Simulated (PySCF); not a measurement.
**17O chemical shifts**

Computed data (PySCF 2.14): geometry from GFN2-xTB, σ from GIAO-PBE0/pcSseg-1. Relativity neglected, one averaged value for each set of equivalent atoms, a single conformation, no solvent.

Shieldings were converted by a linear fit to measured shifts: 17O (scatter 10.7 ppm rms, 12.2 ppm with the 3 outliers that the fit left out vs liquid water, solution or neat liquid). A few per cent of atoms miss by over 2 rms, more outside the fitted compound classes.

(1) Give the 17O shifts of `C=CO[SiH2]CCl`, `N#C[SiH2]S[SiH2]O[SiH3]`, `Cl[Si@H]1CCCO1`.

(2) Order these by 17O shift, lowest first.
A. Cc1ncno1
B. C#C[C@](C)(F)[SiH2]O
C. CC(=O)c1pcccc1Cl
D. C=C1C[C@H]1O[SiH2]F
E. C=CO[Si@H](C)Cl

## Answers

(1) 
```tsv
compound	environment	δ (ppm)
C=CO[SiH2]CCl	oxygen bonded to C, Si	58.8
N#C[SiH2]S[SiH2]O[SiH3]	oxygen bonded to 2 Si	-22.8
Cl[Si@H]1CCCO1	oxygen bonded to C, Si, in a 5-membered ring	23.3
```

(2) B (-29.2 ppm, oxygen bonded to Si, H), D (33.1 ppm, oxygen bonded to C, Si), E (85.9 ppm, oxygen bonded to C, Si), A (340.4 ppm, aromatic ring oxygen), C (556.6 ppm, ketone oxygen).

Cost: 8 timed runs behind this (PBE0/pcSseg-1 NMR shielding; inputs of 10 to 16 atoms) took 6.9 s to 2.5 min of wall time each (median 35 s), on one thread of Arm Neoverse N1 or Intel Xeon at 2.5 GHz (where recorded). Some hosts were shared, so the times are rough.
